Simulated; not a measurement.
Reactions of AlBClH₄N, SMILES `B[NH][AlH][Cl]`.

Calculated with an electronic-structure code (gas phase, PBE0-D4/def2-TZVP geometries, no zero-point term in ΔE). CCSD(T)/CBS adds triple-zeta CCSD(T) − MP2 to the extrapolated MP2 energy (def2 sets, frozen cores). This one scheme is used for every species. Double bonds are as drawn, so ΔE can hold a change between cis and trans. DFT in def2-TZVPP. For Ge, Se outer-core shells are correlated without core-valence functions, which leaves a few kJ/mol of doubt a bond. Scalar relativity is left out up to krypton. Each species was taken in one conformer, which may not be the lowest. Close contacts that the SMILES don't draw, and that count in the energies: H···Al 1.99 Å in `B[NH][AlH][Cl]`.

```json
{"reaction": "`B[NH][AlH][Cl]` + HCl → `[Cl][AlH][Cl]` + `BN`", "CCSD(T)/CBS(def2) (kJ/mol)": "?"}
{"reaction": "`B[NH][AlH][Cl]` + `C/C=C\\F` → `B/C(C)=C/F` + `[NH2][AlH][Cl]`", "CCSD(T)/CBS(def2) (kJ/mol)": "83"}
{"reaction": "`B[NH][AlH][Cl]` + CH₃SH → `BSC` + `[NH2][AlH][Cl]`", "CCSD(T)/CBS(def2) (kJ/mol)": "14"}
{"reaction": "`B[NH][AlH][Cl]` + NH₃ → `[NH2][AlH][Cl]` + `BN`", "CCSD(T)/CBS(def2) (kJ/mol)": "-22"}
{"reaction": "`B[NH][AlH][Cl]` + `C=C(O)[SiH3]` → `BC(=C)O` + `[SiH3][NH][AlH][Cl]`", "CCSD(T)/CBS(def2) (kJ/mol)": "31"}
{"reaction": "`B[NH][AlH][Cl]` + H₂ → `B[NH][AlH2]` + HCl", "CCSD(T)/CBS(def2) (kJ/mol)": "?"}
{"reaction": "`B[NH][AlH][Cl]` + `C[SiH2]O` → `BO[SiH2]C` + `[NH2][AlH][Cl]`", "CCSD(T)/CBS(def2) (kJ/mol)": "-20"}
{"reaction": "`B[NH][AlH][Cl]` + `C[O][GeH]([Cl])[SeH]` → `B[NH][AlH][O]C` + `[Cl][GeH]([Cl])[SeH]`", "CCSD(T)/CBS(def2) (kJ/mol)": "7"}
{"reaction": "`B[NH][AlH][Cl]` + `[SiH3]N[SiH3]` → `[SiH3][N]([SiH3])[AlH][Cl]` + `BN`", "CCSD(T)/CBS(def2) (kJ/mol)": "-34"}
{"reaction": "`B[NH][AlH][Cl]` + CH₃NH₂ → `C[NH][AlH][Cl]` + `BN`", "CCSD(T)/CBS(def2) (kJ/mol)": "?"}
```

Question: Fill in the missing values. (An estimate is asked.)

Answer: The calculation gave: `B[NH][AlH][Cl]` + HCl → `[Cl][AlH][Cl]` + `BN`: -87.5 kJ/mol; `B[NH][AlH][Cl]` + H₂ → `B[NH][AlH2]` + HCl: +145.7 kJ/mol; `B[NH][AlH][Cl]` + CH₃NH₂ → `C[NH][AlH][Cl]` + `BN`: -23.1 kJ/mol.

Largest T1 diagnostic: 0.014, for `BSC`.

Wall-clock times of runs on species here (2 to 12 atoms): PBE0-D4/def2-TZVPP single point (24 runs), 0.05 to 15 s each on 2 to 4 threads, plus one NVIDIA H100 GPU for one of the runs; PBE0-D4/def2-TZVP vibrational analysis (21 runs), 0.15 s to 6.5 min each on 2 to 4 threads, plus one NVIDIA H100 GPU for one of the runs. They ran on various AMD EPYC, Arm Neoverse and Intel Xeon processors (where recorded). Some hosts and some GPUs were shared with other jobs. The program was a development build.
